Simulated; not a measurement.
Valence configurations of neutral californium (all share [Rn]). Calculated with a radial shooting solver on a logarithmic mesh with Libxc functionals: Dirac Kohn-Sham, PBEsol, spin-unpolarised, spherical densities, point nucleus; open shells are shared between the two j in proportion to 2j + 1. Energies are relative to 5f10 7s2; eigenvalues in eV.

valence              E (eV)  e(5f5/2)  e(5f7/2)  e(6d3/2)  e(6d5/2)  e(7p1/2)
5f10 7s2              0.000    -4.879    -3.266         -         -         -
5f8 6d2 7s2          12.513   -13.248   -11.435    -3.230    -2.457         -
5f6 6d4 7s2          38.106   -21.814   -19.807    -5.094    -4.007         -
5f9 6d1 7s2           4.681    -9.085    -7.371    -2.227    -1.626         -
5f8 6d1.5 7s2 7p0.5  13.386   -14.619   -12.803    -4.214    -3.380    -2.348
5f10 7s1 7p1          3.233    -6.609    -4.992         -         -    -2.160
5f10 7p2              6.705    -8.148    -6.526         -         -    -2.816
5f9 6d1 7s1 7p1       8.371   -10.678    -8.961    -3.458    -2.786    -2.448
5f8 6d1 7s2 7p1      14.512   -16.026   -14.206    -5.201    -4.306    -2.855

NIST lists [Rn] 5f10 7s2 as the ground configuration; this level of theory agrees among the configurations tried. The energies are those of spherical spin-averaged densities, not of single terms. No valid solution was reached for [Rn] 5f11 7s1.

Run times: 10 timed runs behind this (1 unconverged or failed) lasted 0.29 to 2.8 s of wall time each (median 0.32 s), on one thread (processor not recorded).
